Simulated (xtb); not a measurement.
C2H8Si, singlet, at a GFN2-xTB geometry; GFN2-xTB with ALPB(water) run with xtb.

This input is right and runs as meant.

The xtb input:
```
$ xtb mol.xyz --gfn 2 --chrg 0 --uhf 0 --alpb water --json

# file mol.xyz
11

Si     0.03546107    -0.43348006    -0.37037273
C      1.45753028     0.73873281     0.08712166
C     -1.52290395     0.06040205     0.59567275
H      0.40740896    -1.81447085    -0.03255476
H     -0.23071309    -0.34547884    -1.81294296
H      1.21576604     1.77029475    -0.15390745
H      2.36525377     0.48151727    -0.45044984
H      1.68282158     0.69510725     1.14919776
H     -2.35613024    -0.59304426     0.35515928
H     -1.82783780     1.07758693     0.36542227
H     -1.36078226     0.00239943     1.66852748
```

It converges to -10.07519 Eh.

Edit:
```diff
-$ xtb mol.xyz --gfn 2 --chrg 0 --uhf 0 --alpb water --json
+$ xtb mol.xyz --gfn 3 --chrg 0 --uhf 0 --alpb water --json
```

Q: Predict the outcome of the edited job.

A: --gfn 3 names no method. The program accepts it and gives the same energy as the correct input, -10.07519 Eh, so here the slip does no harm.

Edit:
```diff
-H     -0.23071309    -0.34547884    -1.81294296
+Hh    -0.23071309   -0.34547884   -1.81294296
```

Q: What does the program do after this edit?

A: The element symbol of atom 5 was typed as Hh. The program stops before any SCF cycle: `-1- Error: Cannot map symbol to atomic number`.

Edit:
```diff
-H     -0.23071309    -0.34547884    -1.81294296
+H    -0.23071309   -0.34547884
```

Q: What does the program do after this edit?

A: The z coordinate of atom 5 was lost. The program stops before any SCF cycle: `-1- Error: Could not parse coordinates from xyz file`.

Edit:
```diff
 # file mol.xyz
-11
+12
@@
 H     -0.23071309    -0.34547884    -1.81294296
+H    -0.23071309   -0.34547884   -1.81294296
```

Q: What happens when this is run?

A: The line of atom 5 was pasted twice. The program stops before any SCF cycle: `-1- Found *very* short distance of  0.000E+00 for H5-H6`.
